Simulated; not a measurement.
Reactions of `NC(=O)C=O`.

Program: an electronic-structure code. Geometries: PBE0-D4/def2-TZVP. ΔE: electronic, gas phase. CCSD(T)/CBS adds triple-zeta CCSD(T) − MP2 to the extrapolated MP2 energy (def2 sets, frozen cores). This one scheme is used for every species, atoms too. Functionals use def2-TZVPP. No spin–orbit coupling; open shells (•) take unrestricted orbitals. Spin–orbit coupling would lower the free atoms: a little for C, O. Elements past krypton have def2 core potentials. Bonds to Sn are less sure, by a few kJ/mol each and by 10 to 20 or more in all where they break to atoms, as the def2 sets lack core-valence functions. Each species was taken in one conformer, which may not be the lowest.

| reaction | ωB97X-V (kJ/mol) |
| --- | --- |
| `NC(=O)C=O` + CH₄ → `CC(=O)C=O` + NH₃ | 65 |
| `NC(=O)C=O` + `[SnH4]` → `N[C](=O)[SnH3]` + `C=O` | 35 |
| `NC(=O)C=O` → 2 C• + 3 H• + N• + 2 O• | 3483 |
| `NC(=O)C=O` + CH₄ → `CC(N)=O` + `C=O` | 29 |
| `NC(=O)C=O` + `OCF` → `O=COCF` + `NC=O` | -29 |
| `NC(=O)C=O` → `N=C=C(O)O` | 217 |
| `NC(=O)C=O` + H₂ → `O=CC=O` + NH₃ | 35 |
| `NC(=O)C=O` + `C=CS` → `C=CSC=O` + `NC=O` | -15 |

**Question.** Give the CCSD(T)/CBS values in the same order. (Best estimate.)

**Answer.** The program gave: 55, 24, 3460, 28, -23, 206, 24, -17 kJ/mol.

Largest T1 diagnostic: 0.016, for `NC(=O)C=O`.

Wall-clock times of runs on species here (2 to 9 atoms): PBE0-D4/def2-TZVPP single point (16 runs), 0.05 to 4.7 s each; PBE0-D4/def2-TZVP vibrational analysis (14 runs), 0.15 s to 3.2 min each. They ran on 2 to 4 threads of various AMD EPYC, Arm Neoverse and Intel Xeon processors (where recorded). Some hosts were shared, and the program was a development build.
